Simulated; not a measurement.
Reactions of `F[SiH2][InH2]`.

Isolated molecules relaxed with PBE0-D4/def2-TZVP; ΔE leaves out vibrations. CCSD(T)/CBS is the MP2 limit (def2-TZVPP, def2-QZVPP) plus CCSD(T) − MP2 in def2-TZVPP, frozen cores. This one scheme is used for every species. DFT in def2-TZVPP. B3LYP here is the variant with VWN-RPA as its local correlation; programs differ in this. Elements past krypton have def2 core potentials. For As, Br, In outer-core shells are correlated without core-valence functions, which leaves a few kJ/mol of doubt a bond. Scalar relativity is left out up to krypton. One conformer a species, not always the lowest. Close contacts that the SMILES don't draw, and that count in the energies: In···Cl 2.94 Å in `ClC[CH2][InH2]`.

| reaction | CCSD(T)/CBS(def2) (kcal/mol) |
| --- | --- |
| `F[SiH2][InH2]` + `C=CN(C)[SiH3]` → `CN([SiH3])[SiH2]F` + `C=[CH][InH2]` | -18.0 |
| `F[SiH2][InH2]` + `C[SiH](N)Br` → `N[SiH2][InH2]` + `C[SiH](F)Br` | ? |
| `F[SiH2][InH2]` + `[SiH3]OCCCl` → `F[SiH2]O[SiH3]` + `ClC[CH2][InH2]` | -47.3 |
| `F[SiH2][InH2]` + CH₃NH₂ → `C[NH][InH2]` + `F[SiH3]` | -2.6 |
| `F[SiH2][InH2]` + PH₃ → `F[SiH2]P` + `[InH3]` | 0.2 |
| `F[SiH2][InH2]` + `C[SiH2][SiH2][AsH2]` → `[AsH2][InH2]` + `C[SiH2][SiH2][SiH2]F` | ? |
| `F[SiH2][InH2]` + `CB(Cl)OC(C)=O` → `C[B](Cl)[InH2]` + `CC(=O)O[SiH2]F` | 6.7 |
| `F[SiH2][InH2]` + `CC(=O)OC(C)=O` → `C[C](=O)[InH2]` + `CC(=O)O[SiH2]F` | -20.4 |
| `F[SiH2][InH2]` + `SS` → `F[SiH2]SS` + `[InH3]` | ? |
| `F[SiH2][InH2]` + `[BH2][Al]([CH3])[CH2]C` → `B[SiH2][InH2]` + `C[CH2][Al]([CH3])[F]` | -30.3 |

Question: Fill in the missing values. (Estimate.)

Answer: Computed: `F[SiH2][InH2]` + `C[SiH](N)Br` → `N[SiH2][InH2]` + `C[SiH](F)Br`: +0.3 kcal/mol; `F[SiH2][InH2]` + `C[SiH2][SiH2][AsH2]` → `[AsH2][InH2]` + `C[SiH2][SiH2][SiH2]F`: -6.8 kcal/mol; `F[SiH2][InH2]` + `SS` → `F[SiH2]SS` + `[InH3]`: -11.0 kcal/mol.

Largest T1 diagnostic: 0.018, for `C[C](=O)[InH2]`.

Wall times of runs on species here (4 to 15 atoms): PBE0-D4/def2-TZVPP single point (29 runs), 0.55 to 8 s each on 2 to 4 threads, plus one NVIDIA H100 GPU for 3 of the runs; PBE0-D4/def2-TZVP vibrational analysis (23 runs), 7.5 s to 5.1 min each on 2 to 4 threads, plus one NVIDIA H100 GPU for 2 of the runs. They ran on various AMD EPYC, Arm Neoverse and Intel Xeon processors (where recorded). Some hosts and some GPUs were shared, and the program was a development build.
